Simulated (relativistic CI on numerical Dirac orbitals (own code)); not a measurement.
Sensitivity of the levels of Th LXX to α and to the nuclear radius

Computed by Dirac-Coulomb-Breit CI, separate exchange-only KLI orbitals for each configuration, derivatives by finite differences, unscaled Slater integrals, QED left out (own radial code, finite nucleus).

Configurations in the expansion (outside the closed core [Ne]): 3s2 3p6 3d3, 3s2 3p5 3d4, 3s 3p6 3d4, 3p6 3d5, 3s2 3p6 3d2 4s, 3s2 3p6 3d2 4p, 3s2 3p6 3d2 4d, 3s2 3p5 3d3 4s. Levels of other configurations are missing.

With x = (α/α₀)² − 1 an excitation energy changes as ω = ω₀ + qx; K = 2q/ω₀ is the relative enhancement. Terms are leading LS components, so labels can repeat. The field-shift factor is F = δν/δ⟨r²⟩ for the transition from the lowest level.

Lowest level 3s2 3p6 3d3 2D_3/2.

| Level | ω₀ (cm⁻¹) | q (cm⁻¹) | F (GHz/fm²) |
| --- | --- | --- | --- |
| 3s2 3p6 3d3 4F_5/2 | 1400484 | 1.54e+06 | 93.5 |
| 3s2 3p6 3d3 4P_3/2 | 1464485 | 1.539e+06 | 93.5 |
| 3s2 3p6 3d3 2H_9/2 | 1492551 | 1.511e+06 | 94.7 |
| 3s2 3p6 3d3 2G_7/2 | 1505343 | 1.528e+06 | 94 |
| 3s2 3p6 3d3 4P_1/2 | 1522456 | 1.536e+06 | 92.6 |
| 3s2 3p6 3d3 2D_5/2 | 1787602 | 1.562e+06 | 97 |
| 3s2 3p6 3d3 4F_7/2 | 2888240 | 3.073e+06 | 188 |
| 3s2 3p6 3d3 4F_9/2 | 2936604 | 3.065e+06 | 189 |
| 3s2 3p6 3d3 4P_3/2 | 3001862 | 3.088e+06 | 187 |
| 3s2 3p6 3d3 2H_11/2 | 3028515 | 3.05e+06 | 190 |
| 3s2 3p6 3d3 2P_1/2 | 3033061 | 3.085e+06 | 187 |
| 3s2 3p5 3d4 4D°_3/2 | 3033533 | 286400 | 92.8 |
| 3s2 3p6 3d3 4P_5/2 | 3037903 | 3.075e+06 | 185 |
| 3s2 3p6 3d3 2F_7/2 | 3135306 | 3.066e+06 | 188 |
| 3s2 3p6 3d3 2F_5/2 | 3147317 | 3.091e+06 | 187 |
| 3s2 3p6 3d3 2D_3/2 | 3375675 | 3.104e+06 | 192 |
| 3s2 3p5 3d4 4D°_5/2 | 4366123 | 1.82e+06 | 185 |
| 3s2 3p6 3d3 2G_9/2 | 4432259 | 4.615e+06 | 282 |
| 3s2 3p5 3d4 4P°_1/2 | 4448219 | 1.819e+06 | 182 |
| 3s2 3p5 3d4 2D°_3/2 | 4457492 | 1.812e+06 | 185 |
| 3s2 3p5 3d4 4F°_9/2 | 4470678 | 1.795e+06 | 187 |
| 3s2 3p5 3d4 2F°_7/2 | 4477272 | 1.806e+06 | 186 |
| 3s2 3p5 3d4 2H°_11/2 | 4503282 | 1.769e+06 | 186 |

At this charge energies of transitions that change n are usually good to better than 1 %, and those within a shell (Δn = 0) to a few per cent.

(1) Which transition from the lowest level has the largest |K|?

Results:

(1) 3s2 3p6 3d3 4F_5/2 at 1400484 cm⁻¹, K = 2.2.
